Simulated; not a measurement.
BBr2, charge +1, singlet, geometry from GFN2-xTB (a state made from the parent by changing its charge); PBE/6-31G.

Input for the program:
Input:
```yaml
crystal:
  periodic: [false, false, false]
  atoms:
    - {symbol: Br, position_ang: [-0.00000000, -0.00000000, -1.74081997]}
    - {symbol: B, position_ang: [0.00000000, 0.00000000, 0.00000000]}
    - {symbol: Br, position_ang: [0.00000000, 0.00000000, 1.74081997]}
basis:
  gaussian:
    orbitals: 6-31G
hamiltonian:
  xc: pbe
total_charge: 1
```

Output, abridged:

```
Functional definition: PBE
812 factors; their error is unknown
mean field evaluation 1: about -140717.9149 eV, gradient 1.4e1 eV
mean field evaluation 2: about -140717.9667 eV, gradient 1.5e1 eV
mean field evaluation 4: about -140718.6505 eV, gradient 1.2e0 eV
mean field evaluation 8: about -140718.6257 eV, gradient 1.0e-1 eV
mean field -140718.62569712 eV, -5171.3141118588 hartree, gradient 1.4e-5 eV, S^2 0.000000; 0 other end points of the search recorded, 0 dependent functions left out
reference -140718.62572524 eV, -5171.3141128923 hartree; 37, 37 occupied and 30, 30 virtual orbitals, 812 factors
Total energy: -140718.62572524 eV, -5171.3141128923 hartree
```
